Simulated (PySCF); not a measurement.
**Radial density of Cf⁵⁹⁺ (californium, charge +59)**

r2SCAN, [Kr] 4d3, high-spin 4F determinant. Computed with PySCF 2.14 in an uncontracted even-tempered set (18 s from 8.9 bohr⁻², ratio 2.5; 14 p from 12 bohr⁻², ratio 2.5; 8 d from 12 bohr⁻², ratio 2.5; 4 f from 49 bohr⁻², ratio 2.7; 3 g from 73 bohr⁻², ratio 2.7), with scalar relativity by spin-free X2C-1e.

```
r (bohr)  4πr²ρ (e/bohr)  4πr²(ρα − ρβ)
  0.0114           135.1         0.0080
  0.0192           133.5         0.1020
  0.0323           189.7         0.8517
  0.0543           161.9         3.9387
  0.0913           167.4         5.5599
   0.154           115.0         0.0988
   0.258           62.36        14.0496
   0.435           11.93         3.3010
   0.731         0.03064         0.0126
```

Densities and radii are taken from the X2C orbitals without a picture-change correction, which distorts them close to the nucleus.

Spin-orbit coupling is strong in this species (close to jj coupling), so the high-spin LS determinant is a model state, not a physical level.
